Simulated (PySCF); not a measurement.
# CH8FGeNO2Si

CH8FGeNO2Si is a molecule drawn to mimic a surface site (built as: C site whose three back bonds go to NHSiH3, OGeH3, OH; end group F), neutral, singlet. The structure, one conformer, was relaxed in the gas phase by PBE0-D3(BJ)/def2-SVP. No frequency run checks that it is a minimum.

SMILES: OC(F)(N[SiH3])[O][GeH3]

```xyz
15

C    -0.008    0.835   -0.013
N    -1.382    0.596   -0.213
Si   -2.087   -0.979    0.078
O     0.557   -0.288    0.483
Ge    2.349   -0.557    0.304
O     0.706    1.207   -1.143
F     0.131    1.887    0.884
H    -1.962    1.426   -0.207
H    -3.533   -0.788   -0.252
H    -1.509   -2.011   -0.829
H    -1.987   -1.460    1.488
H     2.588   -1.663    1.338
H     2.643   -1.037   -1.121
H     3.086    0.738    0.663
H     0.396    2.068   -1.444
```
(Å; atoms numbered from 1)

Shieldings: GIAO PBE0/pcSseg-1. Shifts are against computed references at the same level: C TMS (σ 184.4 ppm), H TMS (σ 31.27 ppm), Si TMS (σ 352.0 ppm). Core levels by delta-SCF with SCAN, pcX-2 on the ionised atom and pcseg-1 elsewhere, spin-free X2C; from the vacuum level, for chosen atoms.

(1) Give the shieldings and core levels atom by atom.

(2) Which of O4, O6 holds its core electrons tightest, and by how much against the loosest?

(3) By CAM-B3LYP/def2-SVPD (TDDFT singlets, Tamm-Dancoff triplets, ionisation by delta-SCF), where does absorption start, and what does vertical ionisation take?

Answers

(1) 
```tsv
atoms	bonded to	σ (ppm)	δ (ppm)	core level (eV)
C1	1 F + 1 N + 2 O	62.6	121.8	1s 296.69
N2	1 C + 1 Si + 1 H	203.6	-	1s 404.81
Si3	1 N + 3 H	414.9	-62.9	-
O4	1 C + 1 Ge	234.7	-	1s 538.31
Ge5	1 O + 3 H	1422.9	-	-
O6	1 C + 1 H	188.0	-	1s 539.36
F7	1 C	225.9	-	1s 692.18
H8	1 N	30.08	1.19	-
H9 H10 H11	1 Si	26.76	4.51	-
H12 H13 H14	1 Ge	26.10	5.17	-
H15	1 O	29.18	2.08	-
```

Values are those of this one static structure, with the three H of a rotating XH3 group averaged; atoms that internal rotation interchanges would show their mean in an NMR spectrum.

(2) O6 (bonded to 1 C + 1 H), by 1.05 eV over O4 (bonded to 1 C + 1 Ge).

(3) The lowest singlet lies at 6.59 eV (f 0.008), the strongest of the first 6 at 7.60 eV (f 0.018), the lowest triplet at 6.34 eV; vertical ionisation takes 9.71 eV.

Shieldings and excitations lack spin-orbit coupling, which matters at and next to atoms heavier than Zn.

Time and hardware: 3 timed runs behind this (inputs of 15 atoms) needed 30 to 96 s of wall time each, on one thread of Arm Neoverse V2. Of these: PBE0/pcSseg-1 NMR shielding, 30 s; TDDFT CAM-B3LYP/def2-SVPD, 96 s. The times give a sense of scale, and aren't a controlled comparison. The hosts were shared with other jobs, which can slow a run.
